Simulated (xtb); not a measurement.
C2H6Al, doublet, at a GFN2-xTB geometry (such geometries of metal compounds can be far from the true shape) (the spin is typed, not shown lowest); GFN2-xTB (xtb).

A correct input:

Here is a job for xtb.
```
$ xtb mol.xyz --gfn 2 --chrg 0 --uhf 1 --json

# file mol.xyz
9

Al     0.35199768    -0.19927276     0.39218526
C      1.16273168     0.29965867    -1.38755194
H      2.22627517     0.03493887    -1.43926309
H      1.09774163     1.37516455    -1.59155831
H      0.67263692    -0.20609115    -2.22804560
C     -1.59435430    -0.05530867     0.90665097
H     -2.23287698    -0.73254228     0.32682456
H     -1.99441749     0.95437693     0.75535734
H     -1.75559339    -0.30140102     1.96368260
```

It converges to -8.30766 Eh.

Edit:
```diff
-H      0.67263692    -0.20609115    -2.22804560
+H     0.94218904    0.07207125   -1.76577409
```

**Question.** What does the program do after this edit?

**Answer.** Atom 5 was placed far too close to atom 2. The run ends without an error, but with the wrong result: -7.21783 Eh against -8.30766 Eh for the correct input (683.9 kcal/mol). Signs: gap 2.10 eV in place of 2.22 eV; gradient norm 5.573 Eh/bohr in place of 0.000 Eh/bohr.

Edit:
```diff
-$ xtb mol.xyz --gfn 2 --chrg 0 --uhf 1 --json
+$ xtb mol.xyz --gfn 2 --uhf 1 --json
+# file .CHRG
+1
+
```

**Question.** What happens when this is run?

**Answer.** A .CHRG file left from another job sets the charge, as no --chrg was typed. The run ends without an error, but with the wrong result: -7.90659 Eh against -8.30766 Eh for the correct input (251.7 kcal/mol). Signs: gap 1.71 eV in place of 2.22 eV; gradient norm 0.060 Eh/bohr in place of 0.000 Eh/bohr.

Edit:
```diff
 # file mol.xyz
-9
+10
```

**Question.** What does the program do after this edit?

**Answer.** The first line of the XYZ file counts one atom too many. The program stops before any SCF cycle: `-1- Error: Atom number missmatch in xyz file`.

Edit:
```diff
-$ xtb mol.xyz --gfn 2 --chrg 0 --uhf 1 --json
+$ xtb mol.xyz --gfn 3 --chrg 0 --uhf 1 --json
```

**Question.** Predict the outcome of the edited job.

**Answer.** --gfn 3 names no method. The program accepts it and gives the same energy as the correct input, -8.30766 Eh, so here the slip does no harm.
